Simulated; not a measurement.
All-electron atom: Fm in [Rn] 5f12 7s2. Method: Dirac Kohn-Sham, exchange-only B88, spin-unpolarised, spherical densities, finite nucleus; open shells fill j = l - 1/2 first; Fermi nuclear charge, rms radius 5.89 fm (estimated from 0.836 A^(1/3) + 0.57 fm); computed with a radial shooting solver on a logarithmic mesh with Libxc functionals.

Radial electron density D(r) = 4 pi r^2 rho(r):

```
   r/bohr * D(r) (the largest magnitude, 195, reaches the edge; | marks zero)
0.0009565 |         *
 0.001317 |             *
 0.001814 |                   *
 0.002518 |                          *
 0.003468 |                                  *
 0.004776 |                                         *
  0.00663 |                                             *
  0.00913 |                                            *
  0.01257 |                                         *
  0.01745 |                                       *
  0.02404 |                                             *
  0.03337 |                                                      *
  0.04595 |                                                    *
  0.06328 |                                             *
  0.08784 |                                                   *
    0.121 |                                                    *
   0.1666 |                                    *
   0.2313 |                                       *
   0.3185 |                                 *
   0.4386 |                *
   0.6088 |             *
   0.8384 |         *
    1.155 |     *
    1.603 |  *
    2.207 |*
     3.04 *
     4.22 *
    5.811 *
    8.003 *
    11.11 *
```

D(r) has 4 maxima, at r = 0.00747, 0.0370, 0.105, 0.255 bohr, and minima at 0.0160, 0.0653, 0.183 bohr, inside which lie 2.12, 10.78, 30.26 electrons.

The calculation behind this took 0.27 s on one thread (processor not recorded).
